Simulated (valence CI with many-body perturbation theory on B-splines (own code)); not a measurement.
**Energy levels of At²⁰⁺**

Level of theory: configuration interaction combined with many-body perturbation theory (CI+MBPT): five valence electrons over a frozen Dirac-Fock core [Kr] 4d10 4f14, a basis of 11 s, 11 p, 10 d, 8 f, 5 g, 2 h functions for each j, with the one-electron correlation potential Σ1, the two-electron term Σ2, the three-electron term Σ3, Breit, model QED; selected CI, second order for the rest, scaled by the run's own slope (own B-spline code, finite nucleus).

No measured levels were compared; by estimate levels hold to about 250 cm⁻¹ or 0.2 % of their energy and the worst to 1 %, as in measured heavy ions of charge 2 to 7. The list stops below the first excitations out of the core.

Levels 1 to 5 of 5, with energies above the lowest level, (5s^2 5p1/2^2 5p3/2) J=3/2. "Leading %" is the weight of the configuration and term that name the level; weights of strongly mixed levels are sums over their largest components and can fall short, so below about 35 % the name and the second component can differ from the true leading terms, or belong to a minority configuration. In the jj column 3d3/2^4 stands for four electrons in 3d with j = 3/2. Lifetimes count E1, E2, E3, M1 and M2 decay at the calculated energies, and are blank where another channel may lead or the interval is too uncertain; long ones can be off by a factor of two.

```
No.  Configuration  Term    J  E (cm⁻¹)  Leading %  Second component  Lifetime      g                 Leading jj
  1        5s2 5p3   2P°  3/2         0         46  28 % 5s2 5p3 4S°            1.378  5s^2 5p1/2^2 5p3/2 (99 %)
  2        5s2 5p3   4S°  3/2    282250         54  45 % 5s2 5p3 2D°   2.28 μs  1.453  5s^2 5p1/2 5p3/2^2 (99 %)
  3        5s2 5p3   2D°  5/2    304720         99                     9.14 μs  1.199  5s^2 5p1/2 5p3/2^2 (99 %)
  4        5s2 5p3   2P°  1/2    333170         99                     3.02 μs  0.663  5s^2 5p1/2 5p3/2^2 (99 %)
  5        5s2 5p3   2P°  3/2    619830         53  28 % 5s2 5p3 2D°   1.06 μs  1.300        5s^2 5p3/2^3 (98 %)
```

The ionisation energy to 5s2 5p2 3P_0 of the next ion comes out as 521.44 eV (NIST: 540 ± 30 eV (theoretical)). All 5 levels together are meant to be complete up to 645540 cm⁻¹.

Run time: the calculation behind this took 1.7 min on one thread of Arm Neoverse V2. The host was shared with other jobs.
